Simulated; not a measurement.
Reactions of CH7BSSi, SMILES `BC[SiH2]S`.

Program: an electronic-structure code. Geometries: PBE0-D4/def2-TZVP. ΔE: electronic, gas phase. CCSD(T)/CBS is the MP2 limit (def2-TZVPP, def2-QZVPP) plus CCSD(T) − MP2 in def2-TZVPP, frozen cores. This one scheme is used for every species. Functionals use def2-TZVPP. B3LYP here is the variant with VWN-RPA as its local correlation; programs differ in this. Each species was taken in one conformer, which may not be the lowest.

| reaction | B3LYP-D4 (eV) | B2PLYP (eV) | ωB97M-V (eV) | PBE-D4 (eV) | CCSD(T)/CBS(def2) (eV) |
| --- | --- | --- | --- | --- | --- |
| `BC[SiH2]S` + CH₃SH → `CS[SiH2]S` + `BC` | -0.54 | -0.52 | -0.51 | -0.54 | -0.52 |
| `BC[SiH2]S` + `[OH][AlH2]` → `[AlH2][O][SiH2]S` + `BC` | -1.13 | -1.14 | -1.08 | -0.94 | -1.09 |
| `BC[SiH2]S` + `N[SiH3]` → `[SiH3]N[SiH2]S` + `BC` | -0.57 | -0.56 | -0.53 | -0.46 | -0.54 |
| `BC[SiH2]S` + `[SiH3]S` → `BC[SiH2]S[SiH3]` + H₂S | -0.08 | 0.00 | -0.10 | -0.11 | -0.10 |
| `BC[SiH2]S` + `CNC` → `CN(C)[SiH2]S` + `BC` | -0.50 | -0.47 | -0.46 | -0.41 | -0.46 |
| `BC[SiH2]S` + `CCO` → `OCC[SiH2]S` + `BC` | 0.14 | 0.17 | 0.14 | 0.17 | 0.16 |
| `BC[SiH2]S` + H–F → `FC[SiH2]S` + BH₃ | 1.34 | 1.37 | 1.40 | 1.46 | 1.50 |
| `BC[SiH2]S` + `FCS` → `BCSCF` + `[SiH3]S` | 0.62 | 0.62 | 0.64 | 0.64 | 0.64 |
| `BC[SiH2]S` + NH₃ → `NC[SiH2]S` + BH₃ | 1.22 | 1.23 | 1.25 | 1.30 | 1.26 |
| `BC[SiH2]S` + `BNC` → `BN(C)[SiH2]S` + `BC` | -0.22 | -0.20 | -0.21 | -0.12 | -0.22 |

Largest T1 diagnostic: 0.012, for `BN(C)[SiH2]S`.

Wall times of runs on species here (2 to 14 atoms): PBE-D4/def2-TZVPP single point (24 runs), 0.2 to 4.3 s each; B97M-V/def2-TZVPP single point (17 runs), 0.45 to 16 s each; PBE0-D4/def2-TZVP relaxation (24 runs), 0.6 s to 1.8 min each; CCSD(T)/def2-TZVPP single point (24 runs), 0.25 s to 17 min each. They ran on 2 to 4 threads of various AMD EPYC, Arm Neoverse and Intel Xeon processors (where recorded). Some hosts were shared with other jobs. The program was a development build.
